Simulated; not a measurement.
Fm96+, configuration [He] 2s2 (the NIST ground configuration).

All-electron calculation, non-relativistic Kohn-Sham, TPSS, spin-polarised, spherical densities, point nucleus; meta-GGA in the generalised Kohn-Sham scheme; relativity is left out, which matters for an element this heavy. Program: a radial shooting solver on a logarithmic mesh with Libxc functionals.

Energy parts (hartree):
part                       energy
total                 -12344.2998
kinetic                12344.1846
electron-nucleus      -24843.3867
Hartree                  236.8298
exchange-correlation     -81.9274

Orbitals (lengths in bohr, moments of r in powers of bohr):
| orbital | occ. | eigenvalue (hartree) | <1/r> | <r^4> | <r^2> |
|---|---|---|---|---|---|
| 1s | 2 | -4875.862 | 99.64 | 2.301e-07 | 0.0003029 |
| 2s | 2 | -1190.515 | 24.58 | 0.00003067 | 0.004329 |

The highest occupied level is 2s at -32396 eV. Summed over all electrons, <r^2> = 0.009263 bohr^2, which gives a Langevin (diamagnetic) susceptibility term of -0.00734 x 10^-6 cm^3/mol. The electron density at the nucleus is 7.087e+05 e/bohr^3.

The run behind this took 0.05 s on one thread (processor not recorded).
